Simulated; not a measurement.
Be III, 2 electrons, occupied as 1s1 4p1 (not the ground configuration).

Calculated with a radial shooting solver on a logarithmic mesh with Libxc functionals: scalar-relativistic Kohn-Sham, SCAN, spin-polarised, spherical densities, finite nucleus; open shells are filled with parallel spins first; meta-GGA in the generalised Kohn-Sham scheme; Fermi nuclear charge, rms radius 2.519 fm.

Energy parts (eV):
total: -225.739
kinetic: 225.712
electron-nucleus: -456.399
Hartree: 40.856
exchange-correlation: -35.908

Orbitals (lengths in bohr, moments of r in powers of bohr; <r^-3> diverges for s and p1/2; r(max) is where P^2 peaks):
orbital  occ.  eigenvalue (eV)  <r^-3>  r(max)   <r^2>   <1/r>
1s up       1        -190.1868       -  0.2493  0.1898   3.996
4p up       1          -6.9286  0.2051   7.637   61.69  0.1970

The highest occupied level is 4p up at -6.929 eV. Summed over all electrons, <r^2> = 61.88 bohr^2, which gives a Langevin (diamagnetic) susceptibility term of -49 x 10^-6 cm^3/mol. The density falls to 0.001 e/bohr^3 at r = 1.36 bohr. The spin density at the nucleus is 20.59 e/bohr^3 (1s 20.59). The electron density at the nucleus is 20.59 e/bohr^3 (large components only). Spin moment in Bohr magnetons: 2.

Time and hardware: the calculation behind this took 0.11 s (wall time) on one thread (processor not recorded).
